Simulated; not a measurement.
Species: the hassium ion Hs4+. Configuration: [Xe] 4f14 5d10 5f14 6p6 6d4 7s2 (not the ground configuration). All-electron calculation, scalar-relativistic Kohn-Sham, Wu-Cohen GGA, spin-polarised, spherical densities, finite nucleus; open shells are filled with parallel spins first (spin-orbit coupling, left out, can overturn this in heavy ions); Fermi nuclear charge, rms radius 5.97 fm (estimated from 0.836 A^(1/3) + 0.57 fm). Program: a radial shooting solver on a logarithmic mesh with Libxc functionals.

Unscreened Slater integrals over Kohn-Sham orbitals (cm^-1). They are taken over the spin-up orbitals. Empty in this configuration: 6s.

F0(7s,7s): 90543
F0(7s,6d): 100620
G2(7s,6d): 33674
F0(7s,5f): 114010
G3(7s,5f): 6467.1
F0(7s,6p): 107260
G1(7s,6p): 13659
F0(7s,6s): 110700
G0(7s,6s): 5663.2
F0(6d,6d): 119890
F2(6d,6d): 65415
F4(6d,6d): 44522
F0(6d,5f): 146840
F2(6d,5f): 47369
F4(6d,5f): 24422
G1(6d,5f): 17547
G3(6d,5f): 15691
G5(6d,5f): 12645
F0(6d,6p): 134280
F2(6d,6p): 68222
G1(6d,6p): 77475
G3(6d,6p): 49298
F0(6d,6s): 141320
G2(6d,6s): 38162
F0(5f,5f): 251760
F2(5f,5f): 128180
F4(5f,5f): 85270
F6(5f,5f): 63272
F0(5f,6p): 184450
F2(5f,6p): 76458
G2(5f,6p): 38901
G4(5f,6p): 30743
F0(5f,6s): 214460
G3(5f,6s): 58673
F0(6p,6p): 158680
F2(6p,6p): 87456
F0(6p,6s): 173060
G1(6p,6s): 103840
F0(6s,6s): 194890

Derived for the open shells (J is the average intra-shell exchange parameter used in DFT+U). 6d: Racah B = F2/49 - 5 F4/441 = 830.2 cm^-1, C = 35 F4/441 = 3534 cm^-1, C/B = 4.26, F4/F2 = 0.681, J = (F2 + F4)/14 = 7853 cm^-1.

The run behind this took 0.49 s (wall time) on one thread (processor not recorded).
